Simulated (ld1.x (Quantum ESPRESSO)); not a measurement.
**PBEsol TM dataset for tin, scalar-relativistic all-electron reference.**

The input file (ld1.x (Quantum ESPRESSO) 7.5):

```
&input
   title='Sn', zed=50., rel=1, dft='PBESOL', iswitch=3,
   config='[Kr] 4d10 5s2 5p2',
   nld=3, rlderiv=1.70, eminld=-12.0, emaxld=5.0, deld=0.04
 /
 &inputp
   pseudotype=2, tm=.true., lloc=0,
   nlcc=.true., new_core_ps=.true., rcore=0.35,
   file_pseudopw='Sn.UPF', file_wfcaegen='ae.wfc', file_wfcncgen='nc.wfc', file_beta='beta', file_chi='chi'
 /
3
4P  2  1   6.00   0.00  0.40  0.40  0.0
4D  3  2  10.00   0.00  1.55  1.55  0.0
4S  1  0   2.00   0.00  1.00  1.00  0.0
 &test
   configts(1)='4s2 4p6 4d10 5s2 5p2'
 /
```

Command:

```bash
ld1.x < Sn.in > Sn.out
```

The program printed (shortened: banner, matrices, multipoles, cross overlaps and the repeated all-electron block are left out):

```
Program LD1 v.7.5
     --------------------------- All-electron run ----------------------------

     Sn
     scalar relativistic calculation

     atomic number is 50.00
     dft =PBESOL   lsd =0 sic =0 latt =0  beta=0.20 tr2=1.0E-14
     Exchange-correlation= PBESOL
                           (   1   4  10   8   0   0   0)
     mesh =1243 r(mesh) = 100.78374 a.u. xmin = -7.00 dx = 0.01250
     1 Ry =  13.60569312 eV, c = 137.03599908

     n l     nl                  e(Ry)          e(Ha)          e(eV)
     1 0     1S 1( 2.00)     -2131.3869     -1065.6934    -28998.9959
     2 0     2S 1( 2.00)      -321.7812      -160.8906     -4378.0568
     2 1     2P 1( 6.00)      -288.9123      -144.4562     -3930.8524
     3 0     3S 1( 2.00)       -62.0766       -31.0383      -844.5950
     3 1     3P 1( 6.00)       -51.3374       -25.6687      -698.4806
     4 0     4S 1( 2.00)        -9.8300        -4.9150      -133.7441
     4 1     4P 1( 6.00)        -6.5828        -3.2914       -89.5638
     3 2     3D 1(10.00)       -34.7934       -17.3967      -473.3884
     4 2     4D 1(10.00)        -1.8957        -0.9478       -25.7922
     5 0     5S 1( 2.00)        -0.7787        -0.3894       -10.5950
     5 1     5P 1( 2.00)        -0.2726        -0.1363        -3.7085

     final scf error:  4.6E-15 reached in  32 iterations

     Etot =  -12348.908598 Ry,   -6174.454299 Ha, -168015.460795 eV

     Ekin =   12892.427417 Ry,    6446.213708 Ha,  175410.411044 eV
     Encl =  -29868.088921 Ry,  -14934.044460 Ha, -406376.052026 eV
     Eh   =    4950.728466 Ry,    2475.364233 Ha,   67358.092245 eV
     Exc  =    -323.975561 Ry,    -161.987780 Ha,   -4407.912059 eV

     normalization and overlap integrals

     s(1S/1S) =  1.000000  <r> =   0.0291  <r2> =    0.0011  r(max) =   0.0188
     s(2S/2S) =  1.000000  <r> =   0.1256  <r2> =    0.0186  r(max) =   0.1068
     s(2P/2P) =  1.000000  <r> =   0.1096  <r2> =    0.0147  r(max) =   0.0853
     s(3S/3S) =  1.000000  <r> =   0.3396  <r2> =    0.1318  r(max) =   0.3090
     s(3P/3P) =  1.000000  <r> =   0.3379  <r2> =    0.1325  r(max) =   0.3013
     s(4S/4S) =  1.000000  <r> =   0.8185  <r2> =    0.7584  r(max) =   0.7412
     s(4P/4P) =  1.000000  <r> =   0.8860  <r2> =    0.8974  r(max) =   0.7890
     s(3D/3D) =  1.000000  <r> =   0.3147  <r2> =    0.1176  r(max) =   0.2498
     s(4D/4D) =  1.000000  <r> =   1.1000  <r2> =    1.4412  r(max) =   0.8829
     s(5S/5S) =  1.000000  <r> =   2.3928  <r2> =    6.5456  r(max) =   2.0147
     s(5P/5P) =  1.000000  <r> =   3.2290  <r2> =   12.2211  r(max) =   2.5548

     ------------------------ End of All-electron run ------------------------

     --------------------- Generating NC pseudopotential ---------------------

      Generating local pot.: lloc=0, matching radius rcloc =   1.0000

      Computing core charge for nlcc:

       r > 0.35 : true rho core
      Core charge pseudized with two Bessel functions
      Integrated core pseudo-charge :  25.62
     Message from routine find_coeff:
     giving up minimization, the error is still 0.7180E+02

      Wfc   4P  rcut= 0.402  Using Troullier-Martins method

      Wfc   4D  rcut= 1.550  Using Troullier-Martins method

     ------------------- End of pseudopotential generation -------------------

     Computing logarithmic derivative in   1.70190
     Message from routine find_coeff:
     giving up minimization, the error is still 0.7180E+02

       Warning: n=2, l=0 expected 1 nodes, found 2
       Setting wfc to zero for this iteration
       (This warning will only be printed once per wavefunction)

     Computing logarithmic derivative in   1.70190
     Computing the partial wave expansion
       no projector for channel:   0
     R is outside the sphere for l=    1 j= 0.00
     R is outside the sphere for l=    2 j= 0.00

     ---------------------- Testing the pseudopotential ----------------------

     Sn
     scalar relativistic calculation

     atomic number is 50.00   valence charge is 22.00
     dft =PBESOL   lsd =0 sic =0 latt =0  beta=0.20 tr2=1.0E-14
     mesh =1243 r(mesh) = 100.78374 xmin = -7.00 dx = 0.01250

     n l     nl             e AE (Ry)        e PS (Ry)    De AE-PS (Ry)
     1 0     4S   1( 2.00)       -9.83001       -9.83014        0.00012
     2 1     4P   1( 6.00)       -6.58282       -5.47456       -1.10826  !
     3 2     4D   1(10.00)       -1.89569       -1.89570        0.00001
     2 0     5S   1( 2.00)       -0.77871       -0.80875        0.03004  !
     3 1     5P   1( 2.00)       -0.27257       -0.19189       -0.08068  !

     eps = 7.0E-15  iter = 26

     Etot =  -12348.908598 Ry,   -6174.454299 Ha, -168015.460795 eV
     Etotps =  -539.772484 Ry,    -269.886242 Ha,   -7343.978774 eV

     Ekin =     155.894357 Ry,      77.947178 Ha,    2121.050779 eV
     Encl =    -854.258956 Ry,    -427.129478 Ha,  -11622.785201 eV
     Ehrt =     343.869115 Ry,     171.934557 Ha,    4678.577647 eV
     Ecxc =    -170.664079 Ry,     -85.332040 Ha,   -2322.003092 eV
     (Ecc =    -131.779739 Ry,     -65.889869 Ha,   -1792.954686 eV)
     Epseu=     -14.612920 Ry,      -7.306460 Ha,    -198.818907 eV

     ---------------------- End of pseudopotential test ----------------------
```

A Bessel basis up to 400 Ry misses an occupied level by 1.40 Ry, so cutoffs and ghosts were not judged. The potential misses its own reference levels by up to 15.1 eV, so it is not fit for use. ld1.x takes every shell without a wave as core, so the model core holds the 5p, 5s electrons as well and exchange and correlation see them twice. This cancels in the reference configuration, but the file is broken for other ones, and its errors say nothing about a proper core correction. The 4p radius (0.40 bohr) lies inside the outermost node of the all-electron wave (0.41 bohr), which a nodeless pseudo-wave cannot match soundly.

Generation and configuration tests took about 1.9 s on one core of a shared server CPU.

Transferability test of the new file with ld1.x, input:

```
&input
   title='Sn', zed=50., rel=1, dft='PBESOL', iswitch=2,
   config='[Kr] 4d10 5s2 5p2'
 /
 &test
   file_pseudo='Sn.UPF', nconf=8,
   configts(1)='4s2 4p6 4d10 5s2 5p2',
   configts(2)='4s2 4p6 4d10 5s2 5p1',
   configts(3)='4s2 4p6 4d10 5s2 5p0',
   configts(4)='4s2 4p6 4d10 5s1 5p0',
   configts(5)='4s2 4p6 4d9 5s2 5p3',
   configts(6)='4s2 4p6 4d10 5s2 5p1.5',
   configts(7)='4s2 4p6 4d9 5s2 5p2',
   configts(8)='4s2 4p6 4d10 5s0 5p0'
 /
```

```bash
ld1.x < Sn.test.in > Sn.test.out
```

Pseudopotential blocks of its output, shortened (energy terms left out; the distinct warnings before each block abridged to one line each):

```
     Warning: n=2, l=0 expected 1 nodes, found 2
     ---------------------- Testing the pseudopotential ----------------------

     n l     nl             e AE (Ry)        e PS (Ry)    De AE-PS (Ry)
     1 0     4S   1( 2.00)       -9.83001       -9.83014        0.00012
     2 1     4P   1( 6.00)       -6.58282       -5.47456       -1.10826  !
     3 2     4D   1(10.00)       -1.89569       -1.89570        0.00001
     2 0     5S   1( 2.00)       -0.77871       -0.80875        0.03004  !
     3 1     5P   1( 2.00)       -0.27257       -0.19189       -0.08068  !

     eps = 6.5E-15  iter = 27

     Etot =  -12348.908598 Ry,   -6174.454299 Ha, -168015.460794 eV
     Etotps =  -539.772477 Ry,    -269.886238 Ha,   -7343.978676 eV

     ---------------------- End of pseudopotential test ----------------------

          ---------------------- Testing the pseudopotential ----------------------

     n l     nl             e AE (Ry)        e PS (Ry)    De AE-PS (Ry)
     1 0     4S   1( 2.00)      -10.41914      -10.35544       -0.06370  !
     2 1     4P   1( 6.00)       -7.17195       -6.00008       -1.17186  !
     3 2     4D   1(10.00)       -2.48306       -2.42040       -0.06266  !
     2 0     5S   1( 2.00)       -1.31446       -1.30674       -0.00771  !
     3 1     5P   1( 1.00)       -0.75583       -0.62972       -0.12612  !

     eps = 9.4E-16  iter = 17

     Etot =  -12348.401615 Ry,   -6174.200807 Ha, -168008.562931 eV
     Etotps =  -539.369957 Ry,    -269.684979 Ha,   -7338.502119 eV
     dEtot_ae =       0.506984 Ry
     dEtot_ps =       0.402520 Ry,   Delta E=       0.104464 Ry

     ---------------------- End of pseudopotential test ----------------------

          ---------------------- Testing the pseudopotential ----------------------

     n l     nl             e AE (Ry)        e PS (Ry)    De AE-PS (Ry)
     1 0     4S   1( 2.00)      -11.11619      -10.99136       -0.12483  !
     2 1     4P   1( 6.00)       -7.86875       -6.63595       -1.23279  !
     3 2     4D   1(10.00)       -3.17543       -3.05418       -0.12125  !
     2 0     5S   1( 2.00)       -1.92269       -1.89314       -0.02955  !
     3 1     5P   1( 0.00)       -1.30750       -1.14728       -0.16021  !

     eps = 5.5E-15  iter = 21

     Etot =  -12347.374720 Ry,   -6173.687360 Ha, -167994.591314 eV
     Etotps =  -538.486785 Ry,    -269.243392 Ha,   -7326.485943 eV
     dEtot_ae =       1.533878 Ry
     dEtot_ps =       1.285692 Ry,   Delta E=       0.248186 Ry

     ---------------------- End of pseudopotential test ----------------------

          ---------------------- Testing the pseudopotential ----------------------

     n l     nl             e AE (Ry)        e PS (Ry)    De AE-PS (Ry)
     1 0     4S   1( 2.00)      -12.00210      -11.88560       -0.11650  !
     2 1     4P   1( 6.00)       -8.75323       -7.52364       -1.22959  !
     3 2     4D   1(10.00)       -4.04674       -3.93252       -0.11422  !
     2 0     5S   1( 1.00)       -2.64305       -2.64304       -0.00001
     3 1     5P   1( 0.00)       -1.96311       -1.79349       -0.16962  !

     eps = 4.6E-15  iter = 20

     Etot =  -12345.095215 Ry,   -6172.547608 Ha, -167963.577076 eV
     Etotps =  -536.222889 Ry,    -268.111445 Ha,   -7295.684076 eV
     dEtot_ae =       3.813383 Ry
     dEtot_ps =       3.549588 Ry,   Delta E=       0.263795 Ry

     ---------------------- End of pseudopotential test ----------------------

          ---------------------- Testing the pseudopotential ----------------------

     n l     nl             e AE (Ry)        e PS (Ry)    De AE-PS (Ry)
     1 0     4S   1( 2.00)      -10.33509      -10.38296        0.04787  !
     2 1     4P   1( 6.00)       -7.06749       -5.98004       -1.08745  !
     3 2     4D   1( 9.00)       -2.31787       -2.36475        0.04688  !
     2 0     5S   1( 2.00)       -0.92076       -0.98480        0.06404  !
     3 1     5P   1( 3.00)       -0.35327       -0.25793       -0.09535  !

     eps = 2.5E-15  iter = 19

     Etot =  -12347.115254 Ry,   -6173.557627 Ha, -167991.061098 eV
     Etotps =  -537.869000 Ry,    -268.934500 Ha,   -7318.080559 eV
     dEtot_ae =       1.793345 Ry
     dEtot_ps =       1.903476 Ry,   Delta E=      -0.110132 Ry

     ---------------------- End of pseudopotential test ----------------------

          ---------------------- Testing the pseudopotential ----------------------

     n l     nl             e AE (Ry)        e PS (Ry)    De AE-PS (Ry)
     1 0     4S   1( 2.00)      -10.10873      -10.07588       -0.03285  !
     2 1     4P   1( 6.00)       -6.86156       -5.72043       -1.14113  !
     3 2     4D   1(10.00)       -2.17383       -2.14129       -0.03254  !
     2 0     5S   1( 2.00)       -1.03521       -1.04375        0.00854  !
     3 1     5P   1( 1.50)       -0.50357       -0.39839       -0.10517  !

     eps = 7.7E-15  iter = 21

     Etot =  -12348.715617 Ry,   -6174.357808 Ha, -168012.835147 eV
     Etotps =  -539.626088 Ry,    -269.813044 Ha,   -7341.986958 eV
     dEtot_ae =       0.192982 Ry
     dEtot_ps =       0.146389 Ry,   Delta E=       0.046593 Ry

     ---------------------- End of pseudopotential test ----------------------

          ---------------------- Testing the pseudopotential ----------------------

     n l     nl             e AE (Ry)        e PS (Ry)    De AE-PS (Ry)
     1 0     4S   1( 2.00)      -10.95268      -10.93566       -0.01702  !
     2 1     4P   1( 6.00)       -7.68484       -6.53266       -1.15219  !
     3 2     4D   1( 9.00)       -2.93310       -2.91645       -0.01664  !
     2 0     5S   1( 2.00)       -1.48629       -1.51027        0.02397  !
     3 1     5P   1( 2.00)       -0.87285       -0.72875       -0.14410  !

     eps = 1.8E-15  iter = 15

     Etot =  -12346.508802 Ry,   -6173.254401 Ha, -167982.809897 eV
     Etotps =  -537.382862 Ry,    -268.691431 Ha,   -7311.466310 eV
     dEtot_ae =       2.399797 Ry
     dEtot_ps =       2.389615 Ry,   Delta E=       0.010182 Ry

     ---------------------- End of pseudopotential test ----------------------

          ---------------------- Testing the pseudopotential ----------------------

     n l     nl             e AE (Ry)        e PS (Ry)    De AE-PS (Ry)
     1 0     4S   1( 2.00)      -12.94818      -12.84322       -0.10495  !
     2 1     4P   1( 6.00)       -9.69680       -8.47170       -1.22510  !
     3 2     4D   1(10.00)       -4.97279       -4.86920       -0.10359  !
     2 0     5S   1( 0.00)       -3.39630       -3.43485        0.03856  !
     3 1     5P   1( 0.00)       -2.65296       -2.48520       -0.16776  !

     eps = 5.6E-15  iter = 22

     Etot =  -12342.078515 Ry,   -6171.039257 Ha, -167922.532771 eV
     Etotps =  -533.187562 Ry,    -266.593781 Ha,   -7254.386351 eV
     dEtot_ae =       6.830084 Ry
     dEtot_ps =       6.584914 Ry,   Delta E=       0.245169 Ry

     ---------------------- End of pseudopotential test ----------------------
```
